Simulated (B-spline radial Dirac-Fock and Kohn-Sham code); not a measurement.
# Rf: non-radiative channels of the 4f5/2 vacancy

System: the Rf atom in the configuration [Rn] 5f14 6d2 7s2 (predicted ground configuration).

Model: independent-particle radiative and Coulomb Auger rates from relativistic LDA hole-state orbitals, with Dirac-Fock energies. Program: an atomic code on a B-spline grid. Kinetic energies are configuration averages from the vacuum level; the two-hole energies are estimated from single-hole states.

| transition | kinetic energy (eV) | width (meV) | share (%) |
| --- | --- | --- | --- |
| N6-O2O4 | 48.89 | 15.1 | 1.4 |
| N6-O2O5 | 64.77 | 41.9 | 3.8 |
| N6-O1O6 | 129.5 | 85.8 | 7.7 |
| N6-O1O7 | 132.6 | 21.2 | 1.9 |
| N6-O3O4 | 171.4 | 41.3 | 3.7 |
| N6-O3O5 | 191.7 | 27.3 | 2.5 |
| N6-O2O6 | 223.1 | 80.6 | 7.2 |
| N6-O2O7 | 225.5 | 16.9 | 1.5 |
| N6-O3O6 | 347.2 | 120 | 10.8 |
| N6-O4O6 | 485.8 | 106 | 9.6 |
| N6-O5O6 | 502.7 | 161 | 14.4 |
| N6-O6P1 | 597.3 | 14.4 | 1.3 |
| N6-O6P2 | 629.5 | 13.4 | 1.2 |
| N6-O6P3 | 651.6 | 17.0 | 1.5 |
| N6-O6O6 | 659.7 | 99.7 | 9.0 |
| N6-O6O7 | 662.3 | 162 | 14.6 |

The listed channels hold 92 % of the non-radiative rate. Summed by principal shells, of 1.11 eV in all: NOO 91.9 %, NOP 7.6 %, NOQ 0.3 %.

Values without a named source are computed, but for edge energies of neutral atoms, which are taken from tables.
